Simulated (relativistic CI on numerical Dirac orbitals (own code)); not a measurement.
Energy levels of Cn XXXVI

These numbers are calculated, not measured: Dirac-Coulomb-Breit CI, KLI orbitals optimised for each configuration, a model potential for QED, unscaled Slater integrals (own radial code, finite nucleus).

Configuration list (outside the closed core [Kr] 4d10 4f14): 5s²5p⁶5d⁹, 5s²5p⁶5d⁸5f, 5s²5p⁵5d¹⁰, 5s²5p⁶5d⁸6s, 5s²5p⁶5d⁸5g, 5s²5p⁵5d⁹5f, 5s5p⁶5d¹⁰, 5s²5p⁶5d⁷5f6s, 5s²5p⁶5d⁸6p, 5s²5p⁵5d⁹5g, 5s5p⁶5d⁹5f, 5s²5p⁶5d⁷6s6p, 5s²5p⁶5d⁸6d, 5s²5p⁵5d⁹6s, 5s²5p⁶5d⁷6s², 5s²5p⁶5d⁶5f6s², 5s²5p⁶5d⁶5g6s², 5s²5p⁵5d⁷5f6s². Double excitations out of closed p, d and f shells are left out; levels of such configurations are missing from the list, as are those of other unlisted configurations, and high levels can miss mixing partners.

The lowest level is 5s²5p⁶5d⁹ ²D5/2, with 100 % of that term; Hund's rules for 5s²5p⁶5d⁹ give ²D with J = 5/2, in agreement.

| No. | Configuration | Term | J | E (eV) | % | Landé g |
| --- | --- | --- | --- | --- | --- | --- |
| 1 | 5s²5p⁶5d⁹ | ²D | 5/2 | 0.000 | 100 | 1.196 |
| 2 | 5s²5p⁶5d⁹ | ²D | 3/2 | 37.494 | 100 | 0.795 |
| 3 | 5d⁸(3F)5f | ⁴P° | 3/2 | 198.942 | 28 | 1.465 |
| 4 | 5d⁸(1D)5f | ²F° | 5/2 | 199.043 | 27 | 1.143 |
| 5 | 5d⁸(3F)5f | ⁴F° | 7/2 | 200.609 | 42 | 1.166 |
| 6 | 5d⁸(3F)5f | ²I° | 13/2 | 202.632 | 43 | 1.071 |
| 7 | 5d⁸(3F)5f | ⁴G° | 9/2 | 203.264 | 35 | 1.119 |
| 8 | 5d⁸(1D)5f | ²F° | 5/2 | 203.396 | 38 | 1.108 |
| 9 | 5d⁸(3F)5f | ⁴H° | 11/2 | 204.426 | 38 | 1.105 |
| 10 | 5s²5p⁵5d¹⁰ | ²P° | 3/2 | 205.011 | 49 | 1.272 |
| 11 | 5d⁸(1D)5f | ²G° | 7/2 | 206.123 | 33 | 1.086 |
| 12 | 5d⁸(1D)5f | ²D° | 3/2 | 206.521 | 51 | 0.900 |
| 13 | 5d⁸(1D)5f | ²H° | 9/2 | 208.143 | 37 | 1.031 |
| 14 | 5d⁸(1D)5f | ²P° | 1/2 | 208.774 | 48 | 0.426 |
| 15 | 5d⁸(3F)5f | ⁴I° | 15/2 | 210.028 | 83 | 1.174 |
| 16 | 5d⁸(3F)5f | ²P° | 1/2 | 210.686 | 48 | 1.285 |
| 17 | 5d⁸(3F)5f | ²G° | 9/2 | 210.921 | 54 | 1.150 |
| 18 | 5d⁸(3F)5f | ⁴H° | 13/2 | 211.836 | 69 | 1.177 |
| 19 | 5d⁸(3F)5f | ²F° | 7/2 | 213.630 | 48 | 1.132 |
| 20 | 5d⁸(1S)5f | ²F° | 5/2 | 213.887 | 48 | 0.940 |
| 21 | 5d⁸(1D)5f | ²H° | 11/2 | 214.077 | 47 | 1.155 |
| 22 | 5d⁸(1D)5f | ²G° | 9/2 | 217.159 | 45 | 1.153 |
| 23 | 5d⁸(3F)5f | ⁴G° | 11/2 | 219.000 | 50 | 1.162 |
| 24 | 5d⁸(1D)5f | ²D° | 5/2 | 219.478 | 43 | 1.077 |
| 25 | 5d⁸(1D)5f | ²P° | 3/2 | 220.522 | 40 | 1.170 |
| 26 | 5d⁸(1G)5f | ²D° | 3/2 | 222.277 | 26 | 1.336 |
| 27 | 5d⁸(1S)5f | ²F° | 7/2 | 224.464 | 29 | 1.096 |
| 28 | 5d⁸(1S)5f | ²F° | 7/2 | 224.851 | 36 | 1.134 |
| 29 | 5d⁸(1G)5f | ²F° | 5/2 | 224.927 | 25 | 1.126 |
| 30 | 5d⁸(3P)5f | ⁴F° | 3/2 | 234.767 | 77 | 0.535 |
| 31 | 5d⁸(3F)5f | ⁴D° | 1/2 | 237.058 | 45 | 1.200 |
| 32 | 5d⁸(3P)5f | ⁴F° | 5/2 | 237.490 | 37 | 0.876 |
| 33 | 5d⁸(3F)5f | ⁴I° | 11/2 | 238.897 | 62 | 0.970 |
| 34 | 5d⁸(3F)5f | ⁴D° | 3/2 | 239.095 | 35 | 1.060 |
| 35 | 5d⁸(3F)5f | ⁴H° | 9/2 | 239.348 | 47 | 1.009 |
| 36 | 5d⁸(3F)5f | ⁴H° | 7/2 | 239.798 | 35 | 0.914 |
| 37 | 5d⁸(1G)5f | ²K° | 13/2 | 241.043 | 78 | 0.964 |
| 38 | 5d⁸(3P)5f | ²G° | 9/2 | 242.176 | 32 | 0.995 |
| 39 | 5d⁸(3F)6s | ⁴F | 9/2 | 242.440 | 85 | 1.297 |
| 40 | 5d⁸(1G)5f | ²D° | 5/2 | 242.608 | 38 | 1.056 |
| 41 | 5d⁸(3P)5f | ⁴D° | 1/2 | 243.447 | 59 | 0.764 |
| 42 | 5d⁸(1G)5f | ²F° | 7/2 | 244.095 | 47 | 1.076 |
| 43 | 5d⁸(3F)6s | ²F | 7/2 | 244.878 | 59 | 1.120 |
| 44 | 5d⁸(1D)6s | ²D | 5/2 | 245.906 | 47 | 1.357 |
| 45 | 5d⁸(3P)5f | ⁴F° | 9/2 | 246.181 | 48 | 1.218 |
| 46 | 5d⁸(3P)5f | ⁴D° | 3/2 | 246.303 | 53 | 1.032 |
| 47 | 5d⁸(3P)5f | ⁴G° | 5/2 | 247.037 | 28 | 1.037 |
| 48 | 5d⁸(1D)6s | ²D | 3/2 | 247.121 | 50 | 1.008 |
| 49 | 5d⁸(3F)5f | ²P° | 1/2 | 247.555 | 35 | 1.409 |
| 50 | 5d⁸(3F)5f | ⁴I° | 13/2 | 247.633 | 55 | 1.114 |
| 51 | 5s²5p⁶5d⁸5f | ²G° | 7/2 | 247.703 | 26 | 1.052 |
| 52 | 5d⁸(1G)5f | ²I° | 11/2 | 247.759 | 60 | 1.000 |
| 53 | 5d⁸(3F)5f | ²G° | 7/2 | 248.603 | 38 | 1.019 |
| 54 | 5d⁸(1G)5f | ²D° | 3/2 | 248.636 | 34 | 1.115 |
| 55 | 5d⁸(1G)5f | ²H° | 9/2 | 249.160 | 45 | 0.989 |
| 56 | 5d⁸(3F)5f | ²H° | 11/2 | 249.295 | 32 | 1.121 |
| 57 | 5d⁸(3F)5f | ⁴D° | 5/2 | 249.678 | 36 | 1.234 |
| 58 | 5d⁸(1G)5f | ²K° | 15/2 | 250.082 | 83 | 1.085 |
| 59 | 5d⁸(1G)5f | ²G° | 7/2 | 251.133 | 33 | 1.097 |
| 60 | 5d⁸(3P)5f | ²F° | 5/2 | 251.825 | 57 | 1.000 |
| 61 | 5d⁸(3P)5f | ⁴G° | 11/2 | 252.087 | 38 | 1.099 |
| 62 | 5d⁸(3F)5f | ²H° | 9/2 | 252.713 | 39 | 1.080 |
| 63 | 5d⁸(1S)6s | ²S | 1/2 | 253.236 | 52 | 2.047 |
| 64 | 5d⁸(3P)5f | ²D° | 3/2 | 255.340 | 55 | 1.224 |
| 65 | 5d⁸(3P)5f | ⁴G° | 9/2 | 256.230 | 53 | 1.154 |
| 66 | 5d⁸(3P)5f | ⁴D° | 7/2 | 256.658 | 50 | 1.205 |
| 67 | 5d⁸(1G)5f | ²I° | 13/2 | 256.766 | 86 | 1.082 |
| 68 | 5d⁸(3P)5f | ²D° | 5/2 | 257.772 | 53 | 1.128 |
| 69 | 5d⁸(1G)5f | ²G° | 9/2 | 257.957 | 63 | 1.050 |
| 70 | 5d⁸(1G)5f | ²H° | 11/2 | 258.037 | 70 | 1.092 |

Energies count from the lowest computed level; ° marks odd parity. Percentages are summed over parent terms; the parents shown are those of the largest component, closed shells are left out there.

The mean weight of the leading LS term, summed over parents, in these 70 levels is 49 %, and that of the leading jj configuration (from the same eigenvectors) 91 %, so jj coupling describes them better and the LS labels are nominal.

At this charge energies of transitions that change n are usually good to better than 1 %, and those within a shell (Δn = 0) to a few per cent.

LS names give the leading component of a level, which can be under half, so a name can repeat, a term be missing and a line seem to break the LS rules.

Cost: the calculation behind this took 2.7 s of wall time on one thread of Arm Neoverse V2. The host was shared, so the time is rough.
